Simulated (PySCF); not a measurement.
## MAt for M along the halogens

MP2 with double-zeta basis sets in PySCF, for the lowest determinant that a PBE0 search found; no spin–orbit coupling. De refers to high-spin ground-configuration atoms.

```csv
M,basis,"reference, frozen orbitals",state (unpaired electrons),Re (Å),ωe (cm⁻¹),De (eV)
F,def2-SVP,"RHF, 5",singlet (closed shell),2.046,583,2.37
Br,def2-SVP,"RHF, 13",singlet (closed shell),2.610,240,1.66
I,cc-pVDZ-PP,"RHF, 8",singlet (closed shell),2.807,187,1.46
At,def2-SVP,"RHF, 8",singlet (closed shell),2.903,156,1.41
```

Q: The row for M = Cl is missing. Estimate Re, ωe and De as the mean of the rows for F and Br, and compare with the calculation.

A: The means are 2.328 Å, 412 cm⁻¹ and 2.02 eV. RHF-MP2 in def2-SVP gives AtCl as a singlet (closed shell) with Re = 2.471 Å, ωe = 355 cm⁻¹, De = 1.73 eV, so the estimate is off by -14.3 pm, +16 % and +0.29 eV.

The rows differ in basis set, which adds steps of its own.

Correlated steps freeze the inner cores (5 to 13 orbitals); shallow outer-core shells are correlated. Correlated levels converge slowly with the basis: in double zeta they bind strong bonds too weakly, by up to about 1 eV, and carry superposition errors of some tenths. Spin–orbit coupling is left out, which matters for elements this heavy, above all for dissociation energies. Where the molecule has an RHF reference, its open-shell atoms are computed with UHF.
